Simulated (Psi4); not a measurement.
Two rigid molecules brought together: C3H6O ··· H2Se (SMILES CC(C)=O and [SeH2]). Monomers: optimised at B3LYP-D3(BJ) (def2-TZVP), held rigid. Orientation: lowest of the rigid-body minima from ten starts at GFN2-xTB. Only R, the distance of the centres of mass, is varied, so the lowest point isn't the relaxed dimer.

PBE/def2-TZVP, counterpoise-corrected (Psi4); PBE-D3(BJ)/def2-TZVP, counterpoise-corrected (Psi4); PBE0-D3(BJ)/def2-TZVP, counterpoise-corrected (Psi4); SAPT0/jun-cc-pVDZ, frozen core (Psi4).

Interaction energies in kJ/mol; the last columns give the difference from SAPT0:

```
R / Å  PBE/def2-TZVP  PBE-D3(BJ)/def2-TZVP  PBE0-D3(BJ)/def2-TZVP  SAPT0/jun-cc-pVDZ  PBE/def2-TZVP − SAPT0/jun-cc-pVDZ  PBE-D3(BJ)/def2-TZVP − SAPT0/jun-cc-pVDZ  PBE0-D3(BJ)/def2-TZVP − SAPT0/jun-cc-pVDZ
-----  -------------  --------------------  ---------------------  -----------------  ---------------------------------  ----------------------------------------  -----------------------------------------
3.25           52.71                 45.42                  47.74              51.92                               0.79                                     -6.50                                      -4.18
3.48           16.70                  9.93                  11.12              12.77                               3.93                                     -2.84                                      -1.65
3.67            2.88                 -3.22                  -2.51              -1.98                               4.86                                     -1.24                                      -0.53
3.83           -2.77                 -8.27                  -7.77              -7.65                               4.88                                     -0.63                                      -0.12
4.09           -6.06                -10.61                 -10.27             -10.22                               4.16                                     -0.39                                      -0.05
4.35           -6.15                 -9.82                  -9.57              -9.35                               3.20                                     -0.47                                      -0.22
4.65           -5.05                 -7.84                  -7.66              -7.31                               2.25                                     -0.53                                      -0.35
5.16           -3.06                 -4.72                  -4.63              -4.31                               1.25                                     -0.40                                      -0.31
5.89           -1.36                 -2.13                  -2.12              -2.00                               0.64                                     -0.12                                      -0.11
6.85           -0.50                 -0.80                  -0.82              -0.82                               0.32                                      0.02                                       0.00
8.17           -0.18                 -0.28                  -0.28              -0.28                               0.10                                      0.00                                       0.00
```

PBE/def2-TZVP is furthest from SAPT0/jun-cc-pVDZ at 3.83 (4.88 kJ/mol, above); its mean absolute difference over the points is 2.40 kJ/mol.

PBE-D3(BJ)/def2-TZVP is furthest from SAPT0/jun-cc-pVDZ at 3.25 (-6.50 kJ/mol, below); its mean absolute difference over the points is 1.20 kJ/mol.

PBE0-D3(BJ)/def2-TZVP is furthest from SAPT0/jun-cc-pVDZ at 3.25 (-4.18 kJ/mol, below); its mean absolute difference over the points is 0.69 kJ/mol.
